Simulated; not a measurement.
Reactions of `O[SiH2]S[SiH2]F`.

Isolated molecules relaxed with PBE0-D4/def2-TZVP; ΔE leaves out vibrations. CCSD(T)/CBS is the MP2 limit (def2-TZVPP, def2-QZVPP) plus CCSD(T) − MP2 in def2-TZVPP, frozen cores. This one scheme is used for every species. Functionals use def2-TZVPP. No spin–orbit coupling; open shells (•) take unrestricted orbitals. Elements past krypton have def2 core potentials. For Sn outer-core shells are correlated without core-valence functions, which leaves a few kJ/mol of doubt a bond. One conformer a species, not always the lowest.

```json
{"reaction": "`O[SiH2]S[SiH2]F` → `F[SiH2][S]`• + `O[SiH2]`•", "PBE0-D4 (eV)": "4.05", "CCSD(T)/CBS(def2) (eV)": "4.21"}
{"reaction": "`O[SiH2]S[SiH2]F` + `[CH3][SnH2][F]` → `F[SiH2][CH2][SnH2][F]` + `O[SiH2]S`", "PBE0-D4 (eV)": "0.61", "CCSD(T)/CBS(def2) (eV)": "0.56"}
{"reaction": "`O[SiH2]S[SiH2]F` + CH₄ → `C[SiH2]S[SiH2]F` + H₂O", "PBE0-D4 (eV)": "0.94", "CCSD(T)/CBS(def2) (eV)": "0.99"}
{"reaction": "`O[SiH2]S[SiH2]F` + NH₃ → `N[SiH2]S[SiH2]F` + H₂O", "PBE0-D4 (eV)": "0.39", "CCSD(T)/CBS(def2) (eV)": "0.40"}
{"reaction": "`O[SiH2]S[SiH2]F` + H–F → `F[SiH2]F` + `O[SiH2]S`", "PBE0-D4 (eV)": "-0.72", "CCSD(T)/CBS(def2) (eV)": "-0.82"}
{"reaction": "`O[SiH2]S[SiH2]F` + H₂ → `F[SiH3]` + `O[SiH2]S`", "PBE0-D4 (eV)": "0.57", "CCSD(T)/CBS(def2) (eV)": "0.54"}
{"reaction": "`O[SiH2]S[SiH2]F` → `O[SiH](F)[SiH2]S`", "PBE0-D4 (eV)": "0.59", "CCSD(T)/CBS(def2) (eV)": "0.68"}
{"reaction": "`O[SiH2]S[SiH2]F` + HCl → `F[SiH2]S[SiH2]Cl` + H₂O", "PBE0-D4 (eV)": "-0.05", "CCSD(T)/CBS(def2) (eV)": "-0.02"}
{"reaction": "`O[SiH2]S[SiH2]F` + `N[SiH](F)F` → `F[SiH2]N[SiH](F)F` + `O[SiH2]S`", "PBE0-D4 (eV)": "0.01", "CCSD(T)/CBS(def2) (eV)": "-0.07"}
{"reaction": "`O[SiH2]S[SiH2]F` + `O[SiH](S)S` → `O[SiH2][SiH](O)S` + `F[SiH2]SS`", "PBE0-D4 (eV)": "1.91", "CCSD(T)/CBS(def2) (eV)": "2.02"}
```

Largest T1 diagnostic: 0.015, for `O[SiH2]`•.

Wall times of runs on species here (2 to 12 atoms): PBE0-D4/def2-TZVPP single point (23 runs), 0.05 to 7 s each on 2 to 4 threads; CCSD(T)/def2-TZVPP single point (23 runs), 0.1 s to 4.3 min each on 2 to 4 threads, plus one NVIDIA H100 GPU for 3 of the runs; MP2/def2-QZVPP single point (13 runs), 3.7 to 37 s each on 2 to 4 threads, plus one NVIDIA H100 GPU for 2 of the runs; PBE0-D4/def2-TZVP vibrational analysis (18 runs), 0.15 s to 2.8 min each on 2 to 4 threads. They ran on various AMD EPYC, Arm Neoverse and Intel Xeon processors (where recorded). Some hosts and some GPUs were shared, and the program was a development build.
